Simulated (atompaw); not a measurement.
# LDA (PW92) PAW (atompaw) dataset for In, scalar-relativistic all-electron reference.

```json
{"Element": "indium", "Generator": "atompaw 4.2.0.5", "Type": "PAW", "Functional": "LDA (PW92)", "Relativity": "scalar-relativistic", "Frozen core": "[Kr]", "Valence charge": "13", "Reference configuration": "4d10 5s2 5p0 (charge +1)", "Partial waves": "5s (bound): rc 2.25 bohr; 5s channel at 0.65 Ry: rc 3.00 bohr; 5p (bound, empty): rc 3.00 bohr; 5p channel at 1.1 Ry: rc 3.00 bohr; 4d (bound): rc 1.30 bohr; 4d channel at 2.75 Ry: rc 1.30 bohr", "Local potential": "vpsmatchnc scheme with l = 3 at 0 Ry, radius 2.60 bohr", "Core correction": "smooth core density matched at 2.15 bohr", "Augmentation charge": "sinc compensation charge, radius 2.70 bohr; PAW radius 3.00 bohr; waves and projectors: custom rrkj gramschmidtortho"}
```

All-electron outer shells of the reference configuration (LDA (PW92), scalar-relativistic, ld1.x):

| shell | level (eV) | outermost node (bohr) | outermost maximum (bohr) |
| --- | --- | --- | --- |
| 4s | -127.03 | 0.41 | 0.77 |
| 4p | -85.62 | 0.42 | 0.82 |
| 4d | -26.26 | 0.40 | 0.94 |
| 5s | -15.30 | 1.02 | 2.11 |
| 5p | -8.69 | 1.13 | 2.61 |

Question: Does the generator finish with these settings?

Answer: No. atompaw 4.2.0.5 stopped with "atompaw: The overlap operator has at least one negative eigenvalue!": the overlap operator built from these waves and projectors is not positive definite.

Time and hardware: the atompaw run behind this lasted 1.6 s of wall time on one thread (processor not recorded).
